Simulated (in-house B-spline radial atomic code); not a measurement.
## Db⁸⁺: [Xe] 4f14 5d10 (5f5/2)3 (5f7/2)8 6s2 (6p1/2)2 (6p3/2)3 (8p1/2)1 (an excited or competing configuration)

Method: Dirac-Hartree-Fock, average of the jj configuration, Fermi nucleus of rms radius 5.95995 fm. Calculated with a radial B-spline atomic code at the basis-set limit.

Effective charges: Z_r = [3n² - l(l+1)]/(2<r>) from the radius, Z_e = n√(-2ε) from the energy, and Slater's rules. Values are occupation-weighted means over j. An effective charge above Z reflects the relativistic contraction of the inner shells.

```csv
shell,electrons,ε (eV),<r> (bohr),Z_r,Z_e,Slater
1s,2,-162180,0.01106,135.62,109.18,104.70
2s,2,-32282,0.04546,131.99,97.42,100.85
2p,6,-26224,0.04407,113.45,87.81,100.85
3s,2,-8684.9,0.1194,113.07,75.80,93.75
3p,6,-7005.7,0.1256,99.53,68.07,93.75
3d,10,-5485.5,0.1174,89.43,60.24,83.85
4s,2,-2533.9,0.2569,93.44,54.59,77.25
4p,6,-1972.6,0.2795,82.29,48.16,77.25
4d,10,-1405.3,0.292,71.92,40.65,65.85
4f,14,-902.9,0.2803,64.21,32.59,54.45
5s,2,-729.65,0.5183,72.35,36.62,47.35
5p,6,-541.47,0.5837,62.54,31.54,47.35
5d,10,-339.37,0.67,51.50,24.97,33.85
6s,2,-219.49,1.064,50.74,24.10,18.25
6p,5,-165.05,1.235,42.91,20.90,18.25
5f,11,-163.04,0.826,38.14,17.31,23.50
8p,1,-48.58,3.751,25.32,15.12,9.00
```

The least bound orbital is 8p1/2 at -48.58 eV, and it is also the most diffuse (<r> = 3.751 bohr).

For the 1s electron the small component carries 17.5 % of the norm, the zero-frequency Breit interaction raises the level by 822.9 eV, self-energy by 616.3 eV, and vacuum polarisation lowers it by 191 eV.

Run time: the run behind this took 2.6 s of wall time on one thread (processor not recorded).
